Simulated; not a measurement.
Q: Hs III, configuration [Rn] 5f14 6d5 7s1. Calculated with a radial shooting solver on a logarithmic mesh with Libxc functionals: non-relativistic Kohn-Sham, PBE, spin-polarised, spherical densities, point nucleus; open shells are filled with parallel spins first (spin-orbit coupling, left out, can overturn this in heavy ions); relativity is left out, which matters for an element this heavy. Some entries of the table are withheld. Estimate them.

orbital,occ.,eigenvalue (hartree),<r> (bohr),r(max) (bohr)
1s up,1,-5151.138,0.01399,0.009292
1s down,1,-5151.138,0.01399,0.009292
2s up,1,-923.6072,0.05819,0.05006
2s down,1,-923.5998,0.05819,0.05006
2p up,3,-898.3919,0.04898,0.03866
2p down,3,-898.3862,0.04898,0.03866
3s up,1,-246.0237,0.1431,0.1340
3s down,1,-246.0209,0.1431,0.1340
3p up,3,-233.2394,0.1352,0.1251
3p down,3,-233.2368,0.1352,0.1251
3d up,5,-209.3413,0.1164,0.09683
3d down,5,-209.3369,0.1164,0.09683
4s up,1,-68.19392,0.2970,0.2862
4s down,1,-68.18968,0.2970,0.2862
4p up,3,-61.95657,0.2941,0.2817
4p down,3,-61.95195,0.2941,0.2817
4d up,5,-50.23925,0.2857,0.2676
4d down,5,-50.23358,0.2857,0.2676
4f up,7,-33.75122,0.2646,0.2203
4f down,7,-33.74586,0.2646,0.2203
5s up,1,-16.44585,0.5867,0.5645
5s down,1,-16.43571,0.5868,0.5646
5p up,3,-13.77395,0.6026,0.5745
5p down,3,-13.76391,0.6025,0.5746
5d up,5,-8.94799,0.6420,0.5964
5d down,5,-8.93701,0.6417,0.5965
6s up,1,-3.05402,1.270,1.169
6s down,1,-2.95925,1.259,1.161
5f up,7,-2.90575,0.7639,0.6489
5f down,7,-2.88485,0.7594,0.6486
6p up,3,(1),1.390,1.253
6p down,3,(2),1.377,1.243
6d up,5,-0.98534,1.815,(3)
6d down,0,-0.85578,1.818,(4)
7s up,1,-0.69621,3.018,2.730

A: 
(1) 6p up eigenvalue (hartree): -2.23078
(2) 6p down eigenvalue (hartree): -2.12176
(3) 6d up r(max) (bohr): 1.531
(4) 6d down r(max) (bohr): 1.514

Run time: the run behind this took 0.54 s of wall time on one thread (processor not recorded).
